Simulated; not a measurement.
**Energy profile**

The step: CH₅GaO₂ ([CH3][Ga]([OH])[OH]) → CH₃GaO ([CH3][Ga][O]) + H₂O (still joined by a long Ga–O bond); bonds formed: O2–H4; bonds broken: O3–H4; bonds weakened to dative contacts: Ga1–O2 (atoms numbered as in the saddle structure below).

```json
{"atom": "Ga1", "x (Å)": "-0.3861", "y (Å)": "-0.4717", "z (Å)": "-0.3308"}
{"atom": "O2", "x (Å)": "0.6252", "y (Å)": "-1.0643", "z (Å)": "1.4220"}
{"atom": "O3", "x (Å)": "-0.6452", "y (Å)": "-2.1497", "z (Å)": "-0.3087"}
{"atom": "H4", "x (Å)": "0.1910", "y (Å)": "-1.9053", "z (Å)": "0.8873"}
{"atom": "C5", "x (Å)": "-0.3497", "y (Å)": "1.4123", "z (Å)": "-0.7342"}
{"atom": "H6", "x (Å)": "1.5813", "y (Å)": "-1.1502", "z (Å)": "1.4760"}
{"atom": "H7", "x (Å)": "-0.9402", "y (Å)": "1.6288", "z (Å)": "-1.6239"}
{"atom": "H8", "x (Å)": "0.6798", "y (Å)": "1.7330", "z (Å)": "-0.9000"}
{"atom": "H9", "x (Å)": "-0.7561", "y (Å)": "1.9670", "z (Å)": "0.1125"}
```

Electronic energies by CCSD(T) at an estimated basis limit (MP2 extrapolated from triple and quadruple zeta, plus CCSD(T) − MP2 in triple zeta), on PBE0-D4/def2-TZVP structures; CH5GaO2, singlet; no counterpoise correction. Computed with an electronic-structure code (basis: def2-TZVPP and def2-QZVPP); correlated methods freeze the cores. Filled d shells of the heavier atoms are correlated. The def2 sets are not built for correlating such inner shells, so the correlated values are less sure here. Extrapolation: Hartree–Fock as exp(−7.88 √X), correlation as X^−2.97.

(1) Give the profile in kcal/mol, counted from the start structure. (Judge from chemistry; the value comes from the calculation.)

T1 diagnostic: at most 0.024.

## Answers

(1) By the calculation:
```tsv
point	kcal/mol
start structure	0.00
saddle	47.62
end structure	45.92
separated: CH3GaO (linked as [CH3][Ga][O]; Ga1, O3, C5, H7, H8, H9; singlet) + H2O (O2, H4, H6; singlet)	58.74
```

For scale, one of the runs: CCSD(T)/def2-TZVPP, 211 basis functions (an equivalent command: `dft run in.yaml --threads 4`). The run took 110 s on 4 CPU threads (shared host), with 3.1 GiB of host memory at its peak.
